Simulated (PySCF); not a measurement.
ClGeH6NSi, SMILES [GeH3][NH][SiH2]Cl. Heavy atoms are numbered as in [SiH2:1]([Cl:2])[NH:3][GeH3:4]. Hydrogens are named by the atom that carries them.

The structure is a stationary point at B3LYP-D3(BJ)/def2-SVP. A frequency run showed that this geometry is not a minimum. The structure was generated by enumeration, and PubChem lists no compound with its InChIKey, so it may never have been made. One conformer was computed; it need not be the lowest.

These are PBE/def2-TZVP (PySCF) values and carry that method's errors.

ESP charges are fitted to the potential on shells at 1.4 to 2.0 van der Waals radii. Atomic charges (e), one atom of each kind:

```tsv
atom	meta-Löwdin	Löwdin	Mulliken	ESP fit
Si1 (SiH2)	0.75	-0.14	0.40	0.23
Cl2	-0.29	0.21	-0.24	-0.12
N3 (NH)	[?]	-0.30	-0.49	-0.51
Ge4 (GeH3)	[?]	0.31	0.17	0.16
H on Si1	[?]	-0.04	-0.03	-0.03
H on N3	0.24	0.17	0.22	0.34
H on Ge4	-0.05	-0.06	-0.01	-0.03
```

### Question
What belongs in the gaps? (The exact figures need the calculation; the answer reports its results.)

### Answer

- N3 (NH), meta-Löwdin: -0.75
- Ge4 (GeH3), meta-Löwdin: 0.43
- H on Si1, meta-Löwdin: -0.11
